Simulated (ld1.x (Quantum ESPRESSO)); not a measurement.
**Zr: PAW pseudisation with PBE, scalar-relativistic reference atom.**

ld1.x (Quantum ESPRESSO) 7.5 input, shortened:

```
&input
   title='Zr', zed=40., rel=1, dft='PBE', iswitch=3,
   config='[Kr] 4d2 5s1.5 5p0.5'
 /
 &inputp
   pseudotype=3, lpaw=.true., tm=.true., lloc=-1, rcloc=2.55,
   nlcc=.true., new_core_ps=.true., rcore=1.75,
   which_augfun='PSQ', rmatch_augfun_nc=.true.
 /
6
4S  1  0   2.00   0.00  1.75  2.20  0.0
5S  2  0   1.50   0.00  1.75  2.20  0.0
4P  2  1   6.00   0.00  2.00  2.60  0.0
5P  3  1   0.50   0.00  2.00  2.60  0.0
4D  3  2   2.00   0.00  2.15  2.75  0.0
4D  3  2   0.00   0.05  2.15  2.75  0.0
 &test
   configts(1)='4s2 4p6 4d2 5s1.5 5p0.5'
 /
```

Results:

| Property | Result |
| --- | --- |
| Configuration tests | 1 of 7 tests not solved or not reliable; not counted: 4s1 4p6 4d2 5s2 5p0 (solver errors, printed error -874 eV) |
| Lowest eigenvalue of the overlap operator | -1.68 (s channel); it is negative, so in a basis up to 400 Ry S is not positive definite and the file is unfit for use |
| Density cutoff estimated by the generator | 88 Ry |

The ghost test of this file was not conclusive. Its overlap operator is not positive definite in a basis up to 400 Ry (lowest eigenvalue s -1.68), so the file is unfit for use: the generalised eigenproblem breaks down once the basis is large enough, and its test numbers describe a broken file.

Generation and tests took about 3.8 s on one core of a shared server CPU.
